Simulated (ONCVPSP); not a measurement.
Scattering properties, ONCV potential for cerium

ONCVPSP 4.0.1 input, shortened (lines: element, Z, core and valence counts, functional; n l f; lmax; l rc ep ncon nbas qcut; lloc lpopt rc5 dvloc0; l nproj debl; icmod fcfact rcfact), PBE, fully relativistic:

```
  Ce 58.00    8    6        4      upf
    1    0    2.00
    2    0    2.00
    2    1    6.00
    3    0    2.00
    3    1    6.00
    3    2   10.00
    4    0    2.00
    4    1    6.00
    4    2   10.00
    4    3    1.00
    5    0    2.00
    5    1    6.00
    5    2    1.50
    6    0    1.50
    3
    0    2.30    0.00    3    7    5.70
    1    2.25    0.00    4    7    7.00
    2    1.25    0.00    3    8   14.90
    3    1.25    0.00    5   10   16.60
    3    5    1.25    0.00
    0    2    2.70
    1    3    1.20
    2    2    1.20
    3    0    2.70
    3    5.50    1.70
```

Open shells are filled in proportion to 2j + 1.

The phase is arctan(r·R′/R) of the radial function R(r), unwrapped; energies in Ha, scanned from -6 to 5 Ha. A pole is an energy at which the radial function vanishes at the test radius. The pseudo phase is shifted by a multiple of π to meet the all-electron one at the reference energy, and phase errors are pseudo minus all-electron; the curves can meet again beyond the range given. Levels narrower than the energy grid can be missing from the lists of poles.

Problem. For each channel, where are the poles, and over which energies does the pseudopotential scatter like the atom?

Solution.

```
channel  radius (bohr)  reference energy (Ha)  poles, all-electron      poles, pseudo  unbroken range about the reference energy with phases within 0.05 rad  phase error 1 Ha above the reference energy (rad)
      s           2.33                  -0.13          -1.16, 3.82  -1.16, 2.24, 4.10                                                              below 2.0                                             -0.015
   p3/2           2.28                  -0.79                -0.16              -0.16                                                        the whole range                                             +0.000
   p1/2           2.28                  -0.89          -0.36, 4.92        -0.36, 4.91                                                        the whole range                                             +0.000
   d5/2           1.27                  -0.09                -3.30              -3.30                                                        the whole range                                             +0.000
   d3/2           1.27                  -0.10                -3.45              -3.45                                                        the whole range                                             +0.000
   f7/2           1.27                  -0.16                 1.09               1.15                                                              below 2.4                                             +0.008
   f5/2           1.27                  -0.17                 1.06               1.15                                                              below 2.2                                             +0.014
```

Note: ghosts flagged at negative energy: s at -609.3 eV, p3/2 at -225.6 eV, p1/2 at -187.8 eV; GHOST(+) flagged for s at 58.7 eV. A true bound ghost makes a file unfit for plane-wave use.

Phases in the s channel:

```json
{"E (Ha)": "-5.96", "all-electron": "1.413", "pseudo": "1.413"}
{"E (Ha)": "-5.68", "all-electron": "1.407", "pseudo": "1.407"}
{"E (Ha)": "-5.40", "all-electron": "1.401", "pseudo": "1.401"}
{"E (Ha)": "-5.12", "all-electron": "1.394", "pseudo": "1.394"}
{"E (Ha)": "-4.84", "all-electron": "1.386", "pseudo": "1.386"}
{"E (Ha)": "-4.56", "all-electron": "1.377", "pseudo": "1.377"}
{"E (Ha)": "-4.28", "all-electron": "1.366", "pseudo": "1.366"}
{"E (Ha)": "-4.00", "all-electron": "1.353", "pseudo": "1.353"}
{"E (Ha)": "-3.72", "all-electron": "1.338", "pseudo": "1.338"}
{"E (Ha)": "-3.44", "all-electron": "1.319", "pseudo": "1.318"}
{"E (Ha)": "-3.16", "all-electron": "1.293", "pseudo": "1.293"}
{"E (Ha)": "-2.88", "all-electron": "1.257", "pseudo": "1.257"}
{"E (Ha)": "-2.60", "all-electron": "1.201", "pseudo": "1.201"}
{"E (Ha)": "-2.32", "all-electron": "1.099", "pseudo": "1.099"}
{"E (Ha)": "-2.04", "all-electron": "0.840", "pseudo": "0.839"}
{"E (Ha)": "-1.76", "all-electron": "-0.257", "pseudo": "-0.258"}
{"E (Ha)": "-1.48", "all-electron": "-1.294", "pseudo": "-1.294"}
{"E (Ha)": "-1.20", "all-electron": "-1.549", "pseudo": "-1.549"}
{"E (Ha)": "-0.92", "all-electron": "-1.665", "pseudo": "-1.665"}
{"E (Ha)": "-0.64", "all-electron": "-1.748", "pseudo": "-1.748"}
{"E (Ha)": "-0.36", "all-electron": "-1.828", "pseudo": "-1.828"}
{"E (Ha)": "-0.08", "all-electron": "-1.927", "pseudo": "-1.927"}
{"E (Ha)": "0.20", "all-electron": "-2.078", "pseudo": "-2.078"}
{"E (Ha)": "0.48", "all-electron": "-2.358", "pseudo": "-2.360"}
{"E (Ha)": "0.76", "all-electron": "-2.943", "pseudo": "-2.953"}
{"E (Ha)": "1.04", "all-electron": "-3.705", "pseudo": "-3.725"}
{"E (Ha)": "1.32", "all-electron": "-4.138", "pseudo": "-4.158"}
{"E (Ha)": "1.60", "all-electron": "-4.344", "pseudo": "-4.367"}
{"E (Ha)": "1.88", "all-electron": "-4.457", "pseudo": "-4.492"}
{"E (Ha)": "2.16", "all-electron": "-4.528", "pseudo": "-4.620"}
{"E (Ha)": "2.44", "all-electron": "-4.578", "pseudo": "-7.574"}
{"E (Ha)": "2.72", "all-electron": "-4.616", "pseudo": "-7.713"}
{"E (Ha)": "3.00", "all-electron": "-4.646", "pseudo": "-7.759"}
{"E (Ha)": "3.28", "all-electron": "-4.671", "pseudo": "-7.790"}
{"E (Ha)": "3.56", "all-electron": "-4.694", "pseudo": "-7.815"}
{"E (Ha)": "3.84", "all-electron": "-4.714", "pseudo": "-7.836"}
{"E (Ha)": "4.12", "all-electron": "-4.734", "pseudo": "-7.855"}
{"E (Ha)": "4.40", "all-electron": "-4.753", "pseudo": "-7.874"}
{"E (Ha)": "4.68", "all-electron": "-4.774", "pseudo": "-7.892"}
{"E (Ha)": "4.96", "all-electron": "-4.797", "pseudo": "-7.911"}
```

Time and hardware: the ONCVPSP run behind this needed 14 s (wall time) on one thread (processor not recorded).
